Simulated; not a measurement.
Reaction (silylene loss): `C[SiH2][AlH][O][SiH3]` → `C[SiH2][AlH][OH]` + `[SiH2]`

Gas-phase electronic energies from the program, PBE0-D4/def2-TZVP geometries. CCSD(T)/CBS is the MP2 limit (def2-TZVPP, def2-QZVPP) plus CCSD(T) − MP2 in def2-TZVPP, frozen cores. This one scheme is used for every species. Functionals use def2-TZVPP. Each species was taken in one conformer, which may not be the lowest.

```json
{"level": "PBE-D4", "ΔE (kJ/mol)": "332.8"}
{"level": "PBE", "ΔE (kJ/mol)": "324.4"}
{"level": "PBE0", "ΔE (kJ/mol)": "339.7"}
{"level": "CCSD/def2-TZVPP", "ΔE (kJ/mol)": "336.0"}
{"level": "CCSD(T)/def2-TZVPP", "ΔE (kJ/mol)": "337.6"}
{"level": "MP2/def2-QZVPP", "ΔE (kJ/mol)": "362.7"}
{"level": "SCS-MP2/def2-QZVPP", "ΔE (kJ/mol)": "355.2"}
{"level": "CCSD/CBS(def2)", "ΔE (kJ/mol)": "342.0"}
```

(1) What does CCSD(T)/CBS give? (Estimate.)

Largest T1 diagnostic among the species: 0.014.

Answers

(1) Computed: +343.6 kJ/mol. The listed levels differ from it by -10.8, -19.2, -3.9, -7.6, -6.0, 19.1, 11.6, -1.6 kJ/mol.

From PBE to PBE0 (25 % exact exchange), in def2-TZVPP and without D4, ΔE moves by +15.3 kJ/mol. The D4 term adds +13.2 kJ/mol with B3LYP and +7.6 kJ/mol with PBE0; it sums over pairs of atoms, weighted by their polarisabilities, and B3LYP, whose exchange is more repulsive, gets the larger term.

B3LYP here is the variant with VWN-RPA as its local correlation; programs differ in this.

CCSD(T)/CBS has its own doubt, a few kJ/mol and more with outer-core shells, so smaller differences from it don't rank the levels.

Wall-clock times of runs on species here (3 to 14 atoms): CCSD(T)/def2-QZVPP single point, 2.1 s on 2 threads; PBE0-D4/def2-TZVPP single point (3 runs), 0.25 to 3.4 s each on 2 to 4 threads; PBE0-D4/def2-TZVP relaxation (3 runs), 1.3 s to 2.2 min each on 2 to 4 threads; CCSD(T)/def2-TZVPP single point (3 runs), 0.35 s to 7.1 min each on 2 to 4 threads. The processor was Intel Xeon Platinum 8488C (where recorded). Some hosts were shared, so the times are rough. The program was a development build.
